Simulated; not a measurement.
All-electron atom: the nobelium ion No61+ in [Kr] 4d5 (the NIST ground configuration).

Method: Dirac Kohn-Sham, PBE, spin-unpolarised, spherical densities, point nucleus; open shells are shared between the two j in proportion to 2j + 1; computed with a radial shooting solver on a logarithmic mesh with Libxc functionals.

Energy parts (hartree):
| part | energy |
|---|---|
| total | -33804.9039 |
| kinetic | 45475.6005 |
| electron-nucleus | -84986.8121 |
| Hartree | 6142.1991 |
| exchange-correlation | -435.8913 |

Orbitals (lengths in bohr, moments of r in powers of bohr; r(90%) holds 90 % of the orbital's charge):
orbital  occ.  eigenvalue (hartree)  r(90%)
1s1/2       2             -5642.671  0.0217
2s1/2       2             -1202.119  0.0762
2p1/2       2             -1166.416  0.0654
2p3/2       4             -927.3228  0.0809
3s1/2       2             -405.1552   0.183
3p1/2       2             -389.5373   0.176
3p3/2       4             -331.4962   0.203
3d3/2       4             -308.8827   0.180
3d5/2       6             -297.8410   0.187
4s1/2       2             -187.5606   0.357
4p1/2       2             -180.5337   0.354
4p3/2       4             -161.2284   0.394
4d3/2       2             -151.0789   0.383
4d5/2       3             -147.3661   0.393

The highest occupied level is 4d5/2 at -4010.0 eV. The density falls to 0.001 e/bohr^3 at r = 0.76 bohr. Summed over all electrons, <r^2> = 1.374 bohr^2, which gives a Langevin (diamagnetic) susceptibility term of -1.09 x 10^-6 cm^3/mol. For comparison, the ionisation energy in NIST's Atomic Spectra Database is 4045 eV (theoretical). In exact Kohn-Sham theory the highest level is minus the ionisation energy, but local and semilocal functionals leave it too shallow, through self-interaction and a potential that decays too fast; potentials with the right tail come closer.

Beside tabulated values, note that spin-unpolarised runs miss the spin-polarisation part of the exchange energy of open shells.

Time and hardware: the calculation behind this took 0.11 s of wall time on one thread (processor not recorded).
